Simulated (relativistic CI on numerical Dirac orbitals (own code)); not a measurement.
## Electric-dipole transitions in Es40+

Computed by Dirac-Coulomb-Breit CI, separate exchange-only KLI orbitals for each configuration, model QED, unscaled Slater integrals (own radial code, finite nucleus).

Configurations in the expansion (outside the closed core [Ar] 3d10): 4s²4p⁶4d¹⁰4f¹³, 4s²4p⁶4d⁹4f¹⁴, 4s²4p⁶4d¹⁰4f¹²5s, 4s²4p⁶4d¹⁰4f¹¹5s², 4s²4p⁶4d¹⁰4f¹²5p, 4s²4p⁵4d¹⁰4f¹⁴, 4s²4p⁶4d¹⁰4f¹¹5s5p, 4s²4p⁶4d¹⁰4f¹²5d, 4s²4p⁶4d¹⁰4f¹¹5p², 4s²4p⁶4d¹⁰4f¹¹5s5d, 4s²4p⁶4d⁹4f¹²5s², 4s4p⁶4d¹⁰4f¹⁴, 4s²4p⁶4d⁸4f¹⁴5s, 4s²4p⁶4d⁹4f¹³5p, 4s²4p⁶4d¹⁰4f¹²6s, 4s²4p⁶4d¹⁰4f¹²5g. Levels of other configurations are missing.

```
λ vac (Å)                          Lower                          Upper   A (s⁻¹)  E lower (eV)  E upper (eV)
   19.531      4s²4p⁶4d¹⁰4f¹³ ²F°7/2 [1]   4s²4p⁶4d¹⁰4f¹²5d ²F7/2 [200]  3.70e+12         0.000       634.822
   19.552      4s²4p⁶4d¹⁰4f¹³ ²F°7/2 [1]   4s²4p⁶4d¹⁰4f¹²5d ²G9/2 [199]  3.20e+12         0.000       634.117
   26.813      4s²4p⁶4d¹⁰4f¹³ ²F°5/2 [2]       4s²4p⁶4d⁹4f¹⁴ ²D3/2 [60]  4.32e+12        18.293       480.701
   29.931      4s²4p⁶4d¹⁰4f¹³ ²F°7/2 [1]       4s²4p⁶4d⁹4f¹⁴ ²D5/2 [51]  3.08e+12         0.000       414.233
   48.362  4s²4p⁶4d¹⁰4f¹²5p ⁴I°11/2 [33]  4s²4p⁶4d¹⁰4f¹²5d ⁴K13/2 [158]  1.69e+12       366.420       622.787
   48.423  4s²4p⁶4d¹⁰4f¹²5p ²I°13/2 [28]  4s²4p⁶4d¹⁰4f¹²5d ²K15/2 [137]  1.70e+12       349.265       605.307
   57.745    4s²4p⁶4d¹⁰4f¹²5s ⁴H13/2 [3]  4s²4p⁶4d¹⁰4f¹²5p ⁴H°13/2 [56]  5.98e+11       263.257       477.966
   57.868     4s²4p⁶4d¹⁰4f¹²5s ⁴F9/2 [5]  4s²4p⁶4d¹⁰4f¹²5p ⁴G°11/2 [59]  5.04e+11       265.361       479.615
   57.907     4s²4p⁶4d¹⁰4f¹²5s ²D5/2 [7]   4s²4p⁶4d¹⁰4f¹²5p ²F°7/2 [63]  8.44e+11       272.204       486.314
   58.229    4s²4p⁶4d¹⁰4f¹²5s ²H11/2 [4]  4s²4p⁶4d¹⁰4f¹²5p ⁴H°13/2 [56]  3.47e+11       265.041       477.966
   58.319     4s²4p⁶4d¹⁰4f¹²5s ⁴F9/2 [5]   4s²4p⁶4d¹⁰4f¹²5p ²G°9/2 [55]  5.15e+11       265.361       477.956
   58.347     4s²4p⁶4d¹⁰4f¹²5s ²F7/2 [6]   4s²4p⁶4d¹⁰4f¹²5p ²F°5/2 [58]  9.06e+11       266.491       478.987
   58.490    4s²4p⁶4d¹⁰4f¹²5s ²G9/2 [13]  4s²4p⁶4d¹⁰4f¹²5p ²I°11/2 [69]  7.12e+11       283.980       495.955
   58.496     4s²4p⁶4d¹⁰4f¹²5s ²F7/2 [6]   4s²4p⁶4d¹⁰4f¹²5p ²F°7/2 [57]  6.20e+11       266.491       478.443
   58.699    4s²4p⁶4d¹⁰4f¹²5s ⁴H13/2 [3]  4s²4p⁶4d¹⁰4f¹²5p ⁴I°15/2 [52]  9.09e+11       263.257       474.476
   58.734   4s²4p⁶4d¹⁰4f¹²5s ⁴H11/2 [10]  4s²4p⁶4d¹⁰4f¹²5p ⁴I°13/2 [66]  9.04e+11       281.638       492.732
   58.737    4s²4p⁶4d¹⁰4f¹²5s ²H11/2 [4]   4s²4p⁶4d¹⁰4f¹²5p ²G°9/2 [54]  8.67e+11       265.041       476.126
   58.749    4s²4p⁶4d¹⁰4f¹²5s ²H11/2 [4]  4s²4p⁶4d¹⁰4f¹²5p ⁴G°11/2 [53]  3.68e+11       265.041       476.080
   58.839     4s²4p⁶4d¹⁰4f¹²5s ⁴F9/2 [5]  4s²4p⁶4d¹⁰4f¹²5p ⁴G°11/2 [53]  4.21e+11       265.361       476.080
   59.022   4s²4p⁶4d¹⁰4f¹²5s ²I13/2 [18]  4s²4p⁶4d¹⁰4f¹²5p ²K°15/2 [80]  8.97e+11       291.882       501.945
```

Terms are leading LS components. Brackets give the number of a level in order of energy, since labels repeat. The list gives strong lines, with weight on those to low levels, without lines whose two gauges differ by over a factor of 2.5, among the lowest 200 of 2491 levels, so that lines to higher ones, which can be the strongest, are missing. Levels whose partners in the same complex of configurations lie outside the list can be far off, and so can their lines. Rates are taken at the computed energies, electric ones in the length gauge.

At this charge energies of transitions that change n are usually good to better than 1 %, and those within a shell (Δn = 0) to a few per cent.

**Question.** From the table, what is the radiative lifetime of 4s²4p⁶4d¹⁰4f¹²5p ⁴H°13/2?

**Answer.** The listed rates from this level add up to about 9.45e+11 s⁻¹, 100 % of its decay; with all channels τ = 1.06e-12 s.

LS names give the leading component of a level, which can be under half, so a name can repeat, a term be missing and a line seem to break the LS rules.

Time and hardware: the calculation behind this needed 2.3 s of wall time on one thread (processor not recorded).
